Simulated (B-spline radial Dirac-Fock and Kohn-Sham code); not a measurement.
**How the binding energies of U¹⁷⁺ add up**

System: U¹⁷⁺ in the configuration 1s2 2s2 2p6 3s2 3p6 3d10 4s2 4p6 4d10 4f14 5s2 5p6 5d7; nuclear rms radius 5.8571 fm (A = 238).

Calculated with a B-spline atomic structure program, using Dirac-Fock (average of configuration) total-energy differences with a finite nucleus, the Breit interaction including its frequency dependence, and self-energy and vacuum-polarisation corrections. Electron correlation is not included. Energies are counted from the vacuum level. Not every subshell is listed.

All terms are in eV, carry their sign (relaxation lowers the binding energy) and add up to the binding energy; ⟨r⟩ is the mean radius of the orbital in the initial state.

```
subshell  −ε (Koopmans)  relaxation    Breit      QED  binding energy  ⟨r⟩ (bohr)
      1s       116772.0      -95.83  -479.83  -256.12        115940.2       0.014
      2s        22266.2      -54.11   -59.56   -42.36         22110.2       0.057
   2p1/2        21456.7      -59.89   -98.51    -3.30         21295.0       0.046
   2p3/2        17624.9      -53.86   -52.69    -5.51         17512.9       0.056
      3s         5948.8      -27.34   -11.83    -9.98          5899.6       0.147
   3p1/2         5581.6      -28.90   -19.94    -1.08          5531.7       0.138
   3p3/2         4689.2      -25.64    -9.96    -1.48          4652.1       0.156
   3d5/2         3930.4      -28.21    -5.80     0.24          3896.6       0.141
      4s         1799.4       -9.19    -2.78    -2.66          1784.8       0.319
   4p1/2         1632.7       -9.34    -4.75    -0.23          1618.4       0.318
   4p3/2         1396.4       -7.77    -2.07    -0.35          1386.2       0.353
   4d5/2         1085.6       -7.67    -0.82     0.09          1077.2       0.360
   4f5/2          734.3       -8.37    -0.10     0.18           726.0       0.349
   4f7/2          723.0       -8.12     0.22     0.14           715.2       0.354
      5s          647.5       -1.54    -0.71    -0.69           644.5       0.659
   5p1/2          577.9       -1.47    -1.14    -0.05           575.3       0.680
   5p3/2          518.1       -1.13    -0.47    -0.08           516.4       0.744
      5d          407.8       -0.90    -0.19     0.04           406.8       0.823
```

For the deepest level, K (1s), the Breit terms make up -0.414 % of the binding energy, QED -0.221 % and orbital relaxation -0.083 %.

Spin-orbit splittings: 2p 3782.2 eV, 3p 879.6 eV, 4p 232.2 eV, 4f 10.80 eV, 5p 58.88 eV.

Going to the tabulated ground configuration of the next ion removes an electron from O4,5 (5d), computed at 406.8 eV. NIST lists 402 ± 3 eV as the ionisation energy of this species (theoretical), -4.78 eV from the computed value. Where a p, d or f shell is open in either ion the computed value averages over both j values and all terms, while the table refers to the lowest levels; that difference holds spin-orbit splitting (largest in heavy or highly charged ions), term energies where several electrons share open shells, and correlation, and it can reach 10 % or more.
